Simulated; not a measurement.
A trace of molecular dynamics of a periodic cell of 12 atoms, N (contents 6 N2, density as packed 0.62 g/cm³ with natural masses).

Computed with DFT r2SCAN-D3(BJ), scalar-relativistic, plane waves, PAW. Settings: accuracy low, cutoff 500 eV, k mesh 1x1x1, fermi-dirac smearing 0.05 eV, no spin polarisation.

```yaml
ensemble: NVT, Langevin thermostat
set_temperature: 250 K
friction: 0.01 /fs
seed: 102201
```

| time (fs) | T (K) | potential energy less start (eV) |
| --- | --- | --- |
| 0.0 | 229 | 0.000 |
| 9.0 | 346 | 3.585 |
| 18.0 | 50672 | 22.390 |
| 27.0 | 204016 | 21.603 |
| 36.0 | 161045 | 26.447 |
| 45.0 | 344457 | 50.578 |
| 54.0 | 400627 | 39.547 |
| 63.0 | 358662 | 48.544 |
| 72.0 | 455401 | 66.985 |
| 81.0 | 11402738 | 53.826 |
| 90.0 | 9412905 | 74.253 |
| 99.0 | 7839388 | 69.425 |

**Question.** Is this trajectory sound?

**Answer.** The temperature shot up to 1.1e+07 K, far beyond the bath's, so the integration failed: the time step of 4.5 fs is too long for the fastest motions that this run met, and the later frames carry no physical meaning.

Run time: 22 min on 1 thread of Arm Neoverse V1 (shared host), peak memory 0.86 GiB.
